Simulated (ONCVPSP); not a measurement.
## Configuration tests for Ac (ONCV)

- Element: Ac
- Generator: ONCVPSP 4.0.1
- Type: optimised norm-conserving Vanderbilt (ONCV)
- Functional: PBE
- Relativity: non-relativistic
- Frozen core: [Xe] 4f14 5d10
- Valence charge: 11
- Reference configuration: 6s2 6p6 6d1 7s1 (charge +1)
- Partial waves: 6s+7s: rc 3.30 bohr, ncon 4, nbas 8, qcut 4.2 1/bohr, 3 projectors, debl 1 Ha; 6p: rc 2.40 bohr, ncon 4, nbas 8, qcut 3.8 1/bohr, 1 projector; 6d: rc 3.80 bohr, ncon 4, nbas 9, qcut 4 1/bohr, 1 projector; f scattering state at 0.07 Ha: rc 3.60 bohr, ncon 4, nbas 9, qcut 3.5 1/bohr, 3 projectors, debl 1.5 Ha
- Local potential: polynomial inside 1.70 bohr (lpopt 5, dvloc0 0 Ha)
- Core correction: Teter function, fcfact 5.5, rcfact 1.5

In the f channel the program set the typed energies aside and used -0.398, 1.102, 2.602 Ha.

Energies are relative to the spin-unpolarised reference configuration 6s2 6p6 6d1 7s1; without spin polarisation the order of configurations can differ from experiment.

```tsv
valence configuration	charge	ΔE all-electron (eV)	error AE − PS (meV)
6s2 6p6 6d1 7s2	0	-5.406	-1.3
6s2 6p6 6d1 7s0	+2	9.876	-3.9
6s2 6p6 6d0 7s0	+3	28.143	-26
6s2 6p6 6d2 7s1	0	-5.495	-6.3
```

Levels in the configuration 6s2 6p6 6d1 7s0:

```
level  all-electron (eV)  pseudo (eV)
   6s            -43.938      -43.951
   6p            -31.613      -31.607
   6d            -14.357      -14.354
```

Note: no bound ghost flagged; GHOST(+) flagged for p at 1.86 eV, s at 8.4 eV, f at 27.6 eV.

Time and hardware: the ONCVPSP run behind this took 9.1 s (wall time) on one thread (processor not recorded).
